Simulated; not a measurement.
Reaction (formal exchange of groups at a B–Si bond): `S[SiH2]BCl` + `BC` → `BCBCl` + `[SiH3]S`

Gas-phase electronic energies from the program, PBE0-D4/def2-TZVP geometries. CBS: MP2 limit from def2 TZ/QZ plus the TZ coupled-cluster correction, frozen cores. This one scheme is used for every species. DFT in def2-TZVPP. B3LYP here is the variant with VWN-RPA as its local correlation; programs differ in this. Each species was taken in one conformer, which may not be the lowest.

`S[SiH2]BCl`:

```xyz
8

S     1.893   -0.727   -0.488
Si   -0.256   -0.764   -0.376
B    -0.653    0.717    0.920
Cl   -0.757    2.354    0.330
H     1.950    0.546   -0.914
H    -0.572   -2.119    0.141
H    -0.879   -0.580   -1.714
H    -0.727    0.573    2.102
```

`BC`:

Cartesian coordinates in Å:
```
B -0.802 -0.045 -0.357
C 0.619 -0.043 0.258
H -0.971 0.191 -1.520
H -1.770 -0.217 0.330
H 1.427 -0.270 -0.439
H 0.766 1.011 0.555
H 0.730 -0.627 1.174
```

`BCBCl`:

Z-matrix (Å, degrees):
```
C
B 1 1.549
B 1 1.554 2 108.2
H 1 1.089 2 114.0 3 128.9
H 1 1.104 2 103.3 3 -109.9
Cl 2 1.749 1 121.1 3 -111.6
H 2 1.193 1 122.5 3 66.9
H 3 1.197 1 119.8 2 -60.2
H 3 1.196 1 121.2 2 118.9
```

`[SiH3]S`:

Z-matrix (Å, degrees):
```
Si
S 1 2.137
H 1 1.485 2 111.6
H 1 1.485 2 111.6 3 -122.0
H 1 1.482 2 104.8 3 119.0
H 2 1.344 1 94.7 3 60.9
```

```
             level  ΔE (kJ/mol)  difference from CCSD(T)/CBS
            PBE-D4        -33.5                          7.1
            B97M-V        -39.8                          0.8
        r2SCANh-D4        -40.7                         -0.1
          BHLYP-D4        -40.5                          0.1
      CAM-B3LYP-D4        -42.4                         -1.8
               PBE        -35.1                          5.5
            r2SCAN        -40.2                          0.4
             B3LYP        -40.3                          0.3
       HF/def2-SVP        -49.5                         -8.9
      MP2/def2-SVP        -51.0                        -10.4
  CCSD(T)/def2-SVP        -45.6                         -5.0
     HF/def2-TZVPP        -46.0                         -5.4
    MP2/def2-TZVPP        -47.1                         -6.5
SCS-MP2/def2-TZVPP        -45.7                         -5.1
CCSD(T)/def2-TZVPP        -42.1                         -1.5
     HF/def2-QZVPP        -46.8                         -6.2
       CCSD(T)/CBS        -40.6                            0
```

Task: What do rigid-rotor, harmonic-oscillator terms from PBE0-D4/def2-TZVP frequencies (298.15 K, 1 bar) make of the CCSD(T)/CBS value? (Estimate.)

Result: the program gave: ΔZPE = -2.1 kJ/mol, ΔH = -44.4 kJ/mol, ΔS = -8 J/(mol·K), ΔG = -42.0 kJ/mol. Modes under 50 cm⁻¹ make the entropy rough.

Largest T1 diagnostic among the species: 0.013.

At CCSD(T), def2-SVP lies −5.1 kJ/mol from the extrapolated value and def2-TZVPP −1.5 kJ/mol. From PBE to PBE0 (25 % exact exchange), in def2-TZVPP and without D4, ΔE moves by −3.6 kJ/mol.

CCSD(T)/CBS has its own doubt, a few kJ/mol and more with outer-core shells, so smaller differences from it don't rank the levels.

Wall times of runs on species here (6 to 9 atoms): CCSD(T)/def2-SVP single point (4 runs), 0.45 to 2.9 s each; PBE0-D4/def2-TZVPP single point (4 runs), 1.3 to 3.3 s each; B3LYP-D4/def2-TZVPP single point (4 runs), 2.4 to 5.5 s each; B97M-V/def2-TZVPP single point (4 runs), 3.1 to 11 s each; PBE0-D4/def2-TZVP relaxation (4 runs), 7.5 to 43 s each; PBE0-D4/def2-TZVP vibrational analysis (4 runs), 28 s to 2 min each. They ran on 2 threads of AMD EPYC 9R14 or Arm Neoverse V1 (where recorded). Some hosts were shared, so the times are rough. The program was a development build.
